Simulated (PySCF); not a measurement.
Geometry (Å), atoms numbered from 1 in this order:
```xyz
14

Cu   -0.068   -0.163   -2.442
N     0.025   -0.096   -0.524
C     0.590   -1.098    0.168
C     0.673   -1.093    1.555
C     0.150   -0.009    2.256
C    -0.436    1.030    1.538
C    -0.478    0.948    0.152
H     0.988   -1.930   -0.418
H     1.142   -1.932    2.071
H     0.197    0.024    3.347
H    -0.860    1.901    2.041
H    -0.928    1.743   -0.447
S    -0.170   -0.270   -4.576
H    -0.844    0.899   -4.681
```

- NMR shieldings at B3LYP/pcSseg-1 (pcSseg-2 on Cu)/GIAO
- geometry from PBE0-D3(BJ)/def2-SVP
- program: PySCF 2.14
- no relativistic terms, single conformer, averaged over atoms made equivalent by symmetry, fast rotation or ring inversion, in vacuum

δ = σ(ref) − σ, references computed at the same level: 13C (179.24 ppm) and 1H (31.38 ppm) vs TMS; 15N (263.54 ppm) against NH3; 33S (485.41 ppm) against CS2.

```csv
atoms,nucleus,count,δ (ppm)
C3/C7,13C,2,155.5
H14,1H,1,?
H9/H11,1H,2,7.34
N2,15N,1,?
S13,33S,1,-347
H8/H12,1H,2,8.46
C5,13C,1,143.8
C4/C6,13C,2,?
H10,1H,1,7.71
```

Estimate the values marked ?.

Answers


- C4/C6: 131.7 ppm, carbon bonded to 2 C, H
- H14: -1.75 ppm, hydrogen on a sulfur bonded to Cu
- N2: 290.3 ppm, nitrogen bonded to 2 C, Cu

OH and NH positions are those of a molecule without intermolecular hydrogen bonds; in solution they move with solvent, concentration and temperature, and exchange usually removes their couplings. Shifts are as computed, not scaled to solution data. Of 1309 compounds with measured shifts, 239 miss one by over three times the rms of a fit or turn the order of signals round; such compounds aren't used in these exercises. Experimental scales use liquid or dissolved standards, which lie at an offset from isolated NH3 (liquid NH3: subtract about 20 ppm). Unscaled 15N shifts of sp2 nitrogen come out 20 to 40 ppm too high even then.

Timing: the B3LYP/pcSseg-1 Cu:pcSseg-2 NMR shielding run behind this (14 atoms in its input) took 2 min of wall time on one thread of Intel Xeon at 2.5 GHz, with a peak memory of 1.2 GiB. The host was shared with other jobs.
